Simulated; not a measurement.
Reactions of C2H5NSi (`NC#C[SiH3]`).

Isolated molecules relaxed with PBE0-D4/def2-TZVP; ΔE leaves out vibrations. CCSD(T)/CBS adds triple-zeta CCSD(T) − MP2 to the extrapolated MP2 energy (def2 sets, frozen cores). This one scheme is used for every species, atoms too. Functionals use def2-TZVPP. No spin–orbit coupling; open shells (•) take unrestricted orbitals. Spin–orbit coupling would lower the free atoms: a little for C, Si. Elements past krypton have def2 core potentials. For Sc, Te outer-core shells are correlated without core-valence functions, so the limit isn't a true one: a few kJ/mol of doubt a bond, and 10 to 20 or more in all where bonds break to atoms. Scalar relativity is left out up to krypton. Each species was taken in one conformer, which may not be the lowest.

```tsv
reaction	ωB97X-V (kJ/mol)	B2PLYP (kJ/mol)	PBE-D4 (kJ/mol)	MP2/CBS(def2) (kJ/mol)	CCSD(T)/CBS(def2) (kJ/mol)
`NC#C[SiH3]` → `C1=C[SiH2]N1`	-90	-71	-86	-84	-84
`NC#C[SiH3]` → `N=C1C[SiH2]1`	46	64	33	65	55
`NC#C[SiH3]` + `CC[TeH]` → `CC[Te][SiH3]` + `C#CN`	-12	-8	-16	-21	-17
`NC#C[SiH3]` → 2 C• + 5 H• + N• + Si•	3339	3306	3409	3379	3322
`NC#C[SiH3]` + `[NH2][Sc]([OH])[OH]` → `[NH2][Sc]([OH])[O][SiH3]` + `C#CN`	-67	-67	-53	-67	-70
`NC#C[SiH3]` + `[SiH3]S` → `[SiH3]C#CS[SiH3]` + NH₃	-9	-16	-16	-31	-23
`NC#C[SiH3]` + `OC(F)[SiH3]` → `FC([SiH3])O[SiH3]` + `C#CN`	-37	-36	-24	-37	-38
`NC#C[SiH3]` → `[SiH3]C1C=N1`	68	89	72	84	79
`NC#C[SiH3]` + NH₃ → `NC#CN` + SiH₄	99	106	94	121	115
`NC#C[SiH3]` → `C#C[SiH2]N`	-91	-95	-75	-108	-105
```

Largest T1 diagnostic: 0.016, for `[NH2][Sc]([OH])[OH]`.

Wall times of runs on species here (4 to 12 atoms): PBE-D4/def2-TZVPP single point (17 runs), 0.6 to 4.7 s each on 2 to 4 threads, plus one NVIDIA H100 GPU for one of the runs; PBE0-D4/def2-TZVP vibrational analysis (15 runs), 7.5 s to 5.2 min each on 2 to 4 threads, plus one NVIDIA H100 GPU for one of the runs. They ran on various AMD EPYC, Arm Neoverse and Intel Xeon processors (where recorded). Some hosts and some GPUs were shared, so the times are rough. The program was a development build.
